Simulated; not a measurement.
`N[Si@H](F)S[Si@@H](N)Cl` + `CS[SiH](N)F` → `N[Si@@H](F)S[Si@@H](N)F` + `CS[SiH](N)Cl`  (redistribution)

Computed with an electronic-structure code on PBE0-D4/def2-TZVP structures; ΔE is electronic, products minus reactants. CCSD(T)/CBS adds triple-zeta CCSD(T) − MP2 to the extrapolated MP2 energy (def2 sets, frozen cores). Functionals use def2-TZVPP. Each species was taken in one conformer, which may not be the lowest.

`N[Si@H](F)S[Si@@H](N)Cl`:

Z-matrix (Å, degrees):
```
Si
F 1 1.597
S 1 2.123 2 113.4
N 1 1.694 2 106.0 3 -121.2
H 1 1.480 2 105.0 3 113.5
Si 3 2.132 1 99.4 2 -71.3
H 4 1.006 1 121.8 2 -35.8
H 4 1.005 1 121.9 2 166.4
N 6 1.689 3 109.7 1 50.7
Cl 6 2.066 3 103.3 1 174.3
H 6 1.476 3 114.4 1 -72.0
H 9 1.006 6 122.3 3 37.6
H 9 1.006 6 121.9 3 -162.8
```

`CS[SiH](N)F`:

```xyz
11

C     0.208   -1.471    1.547
S     1.153   -0.640    0.235
Si   -0.246    0.805   -0.408
N     0.246    1.291   -1.948
F    -1.694    0.116   -0.335
H     0.035   -0.801    2.389
H     0.816   -2.310    1.882
H    -0.741   -1.842    1.165
H    -0.368    2.008    0.444
H     0.042    2.204   -2.316
H     0.548    0.641   -2.654
```

`N[Si@@H](F)S[Si@@H](N)F`:

Z-matrix (Å, degrees):
```
Si
F 1 1.602
S 1 2.127 2 106.9
N 1 1.689 2 114.5 3 116.9
H 1 1.474 2 106.0 3 -123.2
Si 3 2.127 1 99.7 2 -39.4
H 4 1.006 1 121.7 2 85.9
H 4 1.006 1 122.7 2 -73.7
N 6 1.689 3 105.9 1 -161.3
F 6 1.602 3 106.9 1 -38.8
H 6 1.474 3 115.1 1 78.5
H 9 1.006 6 122.7 3 43.7
H 9 1.006 6 121.7 3 -156.7
```

`CS[SiH](N)Cl`:

Cartesian coordinates in Å:
```
C -0.177 -0.313 1.838
S 1.356 -0.455 0.872
Si 0.576 -0.320 -1.082
N -0.335 1.106 -1.264
Cl -0.748 -1.830 -1.544
H 0.117 -0.149 2.873
H -0.774 0.528 1.490
H -0.755 -1.234 1.768
H 1.753 -0.500 -1.964
H -1.078 1.163 -1.940
H 0.065 2.004 -1.047
```

(1) Is it downhill or uphill in electronic energy at CCSD(T)/CBS, and by how much? (Best estimate.)

(2) What do these levels give: PBE-D4, B2PLYP, PBE0, SCS-MP2/def2-TZVPP, CCSD/def2-TZVPP, HF/def2-QZVPP? (Best estimate.)

Largest T1 diagnostic among the species: 0.011.

## Answers

(1) Computed: Downhill: ΔE = -4.1 kJ/mol.

(2) The program gave: PBE-D4 -2.1, B2PLYP -4.6, PBE0 -3.6, SCS-MP2/def2-TZVPP -4.5, CCSD/def2-TZVPP -4.3, HF/def2-QZVPP -5.0 kJ/mol.

Wall-clock times of runs on species here (11 to 13 atoms): PBE-D4/def2-TZVPP single point (4 runs), 2.5 to 17 s each on 2 to 4 threads, plus one NVIDIA H100 GPU for 2 of the runs; MP2/def2-QZVPP single point (4 runs), 12 to 24 s each on 2 to 4 threads, plus one NVIDIA H100 GPU for 2 of the runs; PBE0-D4/def2-TZVP relaxation (4 runs), 29 s to 2.6 min each on 2 to 4 threads, plus one NVIDIA H100 GPU for 2 of the runs; PBE0-D4/def2-TZVP vibrational analysis (2 runs), 2.6 to 3.3 min each on 2 to 4 threads, plus one NVIDIA H100 GPU for one of the runs. They ran on various AMD EPYC and Arm Neoverse processors (where recorded). Some hosts and some GPUs were shared with other jobs. The program was a development build.
